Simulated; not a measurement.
Harmonic frequencies (cm⁻¹) at PBE0-D4/def2-TZVP from the program: 167, 290, 343, 560, 695, 914, 945, 1009, 1015, 1083, 1108, 1207, 1518, 1803, 2713, 3045, 3108, 3314.

Each molecule was computed in one conformer, which needn't be the lowest.

**Question.** Which molecule is it?
A. `CC1=CS1`
B. `CC#CS`
C. `[SiH3]C(Cl)I`
D. `SC1=CC1`

**Answer.** D.

Wall times of runs on species here: PBE0-D4/def2-TZVP vibrational analysis (4 runs), 80 s to 3.9 min each. They ran on 2 to 4 threads of Arm Neoverse V1 or Arm Neoverse V2 (where recorded). Some shared hosts; development build.
